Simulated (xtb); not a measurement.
AuCl, triplet, from a rough starting geometry (GFN-xTB shapes and energies of metal compounds can be far from the true ones) (the triplet is an excited state: AuCl's ground state is a closed-shell singlet).

Input for xtb:
```
$ xtb mol.xyz --gfn 2 --uhf 2 --opt vtight --json

# file mol.xyz
2

Au    -0.66033822    -0.58773634    -0.64761436
Cl     0.67432840     0.63667881     0.71371747
```

**Question.** What does this run give for the dipole moment, total energy at the end of the optimisation?

**Answer.** 
| Property | Value |
|---|---|
| dipole moment | 2.27 D |
| total energy at the end of the optimisation | -8.3066 Eh |
